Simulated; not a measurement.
Species: Cn I. Configuration: [Rn] 5f14 6d10 7s1.75 7p0.25 (fractional occupations, a model configuration). All-electron calculation, Dirac Kohn-Sham, PBE, spin-unpolarised, spherical densities, point nucleus; open shells fill j = l - 1/2 first. Program: a radial shooting solver on a logarithmic mesh with Libxc functionals.

Normalised radial functions P(r) = r R(r) (large component), r in bohr:

r           7s1/2    6d5/2    7p1/2
0.002419   0.0681   0.0002   0.0231
0.004037   0.0649   0.0007   0.0339
0.006683   0.0405   0.0027   0.0486
0.01106   -0.0128   0.0098   0.0639
0.01846   -0.0795   0.0328   0.0652
0.03056   -0.0843   0.0898   0.0235
0.05099    0.0455   0.1804  -0.0646
0.0844     0.1265   0.1774  -0.0731
0.1397    -0.1087  -0.1005   0.0902
0.2331    -0.0629  -0.2480   0.0372
0.3859     0.2432   0.2737  -0.1726
0.6388    -0.2836   0.2053   0.1721
1.066     -0.0462  -0.6555   0.1217
1.764      0.6970  -0.7683  -0.4475
2.944      0.5556  -0.3519  -0.5822
4.873      0.1510  -0.0805  -0.3243
8.067      0.0119  -0.0072  -0.0839
13.46      0.0001  -0.0001  -0.0069

7s1/2: eigenvalue -9.753 eV, 6 radial nodes at r = 0.0100, 0.0444, 0.116, 0.251, 0.509, 1.09 bohr, <r> = 2.44 bohr, 90 % of the charge inside 3.59 bohr. 6d5/2: eigenvalue -7.222 eV, 3 radial nodes at r = 0.121, 0.308, 0.724 bohr, <r> = 1.82 bohr, 90 % of the charge inside 2.81 bohr. 7p1/2: eigenvalue -2.897 eV, 5 radial nodes at r = 0.0355, 0.109, 0.249, 0.524, 1.19 bohr, <r> = 3.32 bohr, 90 % of the charge inside 5.17 bohr.

Timing: the calculation behind this needed 0.23 s of wall time on one thread (processor not recorded).
